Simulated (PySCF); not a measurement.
Isomers of C4H6F2O2, mass 124.034 u with the commonest isotopes. Level of theory: PySCF 2.14.0, PBE0-D3(BJ)/def2-SVP geometry optimisation, gas phase. One conformer each, none proved a minimum here; rigid rotors.

**Question.** Order these by dipole moment, smallest first.
A. `[F:1][C@@H:2]1[CH2:3][C@H:4]([F:5])[O:6][CH2:7][O:8]1` with F1–C2–C3–C4 -76°, C2–C3–C4–F5 76°, C3–C4–O6–C7 53°, C4–O6–C7–O8 -60°
B. `[O:1]=[CH:2][O:3][CH2:4][C@@H:5]([F:6])[CH2:7][F:8]` with O1–C2–O3–C4 -4°, C2–O3–C4–C5 -112°, O3–C4–C5–F6 68°, C4–C5–C7–F8 62°
C. `[F:1][CH2:2][C@@H:3]1[O:4][CH2:5][C@H:6]([F:7])[O:8]1` with F1–C2–C3–O4 -68°, C2–C3–O4–C5 -100°, C3–O4–C5–C6 -4°, O4–C5–C6–F7 104°, C5–C6–O8–C3 27°
D. `[CH3:1][C@@:2]1([O:3][CH:4]([F:5])[F:6])[CH2:7][O:8]1` with C1–C2–O3–C4 -82°, C2–O3–C4–F5 -161°

**Answer.** B (1.68 D), A (1.98 D), C (2.18 D), D (2.54 D).

**Question.** Order these by rotational constant C, largest first.
A. `[F:1][CH2:2][C@@H:3]1[O:4][CH2:5][C@H:6]([F:7])[O:8]1` with F1–C2–C3–O4 -68°, C2–C3–O4–C5 -100°, C3–O4–C5–C6 -4°, O4–C5–C6–F7 104°, C5–C6–O8–C3 27°
B. `[CH3:1][C@@:2]1([O:3][CH:4]([F:5])[F:6])[CH2:7][O:8]1` with C1–C2–O3–C4 -82°, C2–O3–C4–F5 -161°
C. `[F:1][C@@H:2]1[CH2:3][C@H:4]([F:5])[O:6][CH2:7][O:8]1` with F1–C2–C3–C4 -76°, C2–C3–C4–F5 76°, C3–C4–O6–C7 53°, C4–O6–C7–O8 -60°
D. `[O:1]=[CH:2][O:3][CH2:4][C@@H:5]([F:6])[CH2:7][F:8]` with O1–C2–O3–C4 -4°, C2–O3–C4–C5 -112°, O3–C4–C5–F6 68°, C4–C5–C7–F8 62°
E. `[F:1][C:2]1([F:3])[CH2:4][O:5][CH2:6][O:7][CH2:8]1` with F1–C2–C4–O5 72°, C2–C4–O5–C6 55°, C4–O5–C6–O7 -62°, O5–C6–O7–C8 62° (5,5-difluoro-1,3-dioxane)

**Answer.** C (1755 MHz), E (1634 MHz), A (1378 MHz), B (1227 MHz), D (955.3 MHz).

**Question.** Order these by rotational constant B, largest first.
A. `[F:1][C@@H:2]1[CH2:3][C@H:4]([F:5])[O:6][CH2:7][O:8]1` with F1–C2–C3–C4 -76°, C2–C3–C4–F5 76°, C3–C4–O6–C7 53°, C4–O6–C7–O8 -60°
B. `[CH3:1][C@@:2]1([O:3][CH:4]([F:5])[F:6])[CH2:7][O:8]1` with C1–C2–O3–C4 -82°, C2–O3–C4–F5 -161°
C. `[O:1]=[CH:2][O:3][CH2:4][C@@H:5]([F:6])[CH2:7][F:8]` with O1–C2–O3–C4 -4°, C2–O3–C4–C5 -112°, O3–C4–C5–F6 68°, C4–C5–C7–F8 62°
D. `[F:1][CH2:2][C@@H:3]1[O:4][CH2:5][C@H:6]([F:7])[O:8]1` with F1–C2–C3–O4 -68°, C2–C3–O4–C5 -100°, C3–O4–C5–C6 -4°, O4–C5–C6–F7 104°, C5–C6–O8–C3 27°
E. `[F:1][C:2]1([F:3])[CH2:4][O:5][CH2:6][O:7][CH2:8]1` with F1–C2–C4–O5 72°, C2–C4–O5–C6 55°, C4–O5–C6–O7 -62°, O5–C6–O7–C8 62° (5,5-difluoro-1,3-dioxane)

**Answer.** A (2241 MHz), E (1881 MHz), D (1554 MHz), B (1490 MHz), C (1062 MHz).

| SMILES | point group | Ia (u·Å²) | Ib (u·Å²) | Ic (u·Å²) | κ | μa (D) | μb (D) | μc (D) |
| --- | --- | --- | --- | --- | --- | --- | --- | --- |
| FC[C@@H]1OC[C@H](F)O1 | C1 | 140.46 | 325.11 | 366.70 | -0.84 | 2.09 | 0.42 | 0.43 |
| F[C@@H]1C[C@H](F)OCO1 | Cs | 172.99 | 225.48 | 288.00 | -0.17 | 0.00 | 0.01 | 1.98 |
| FC1(F)COCOC1 | Cs | 145.75 | 268.71 | 309.34 | -0.73 | 0.74 | 0.00 | 2.11 |
| C[C@@]1(OC(F)F)CO1 | C1 | 133.32 | 339.25 | 411.87 | -0.80 | 2.49 | 0.39 | 0.28 |
| O=COC[C@@H](F)CF | C1 | 120.82 | 475.71 | 529.02 | -0.93 | 1.23 | 0.50 | 1.03 |

Timing: 5 timed runs behind this (PBE0-D3(BJ)/def2-SVP geometry optimisation; inputs of 14 atoms) needed 47 s to 2.1 min of wall time each (median 77 s), on one thread of Arm Neoverse N1 or Arm Neoverse V2 (where recorded). Some hosts were shared with other jobs, which can slow a run.
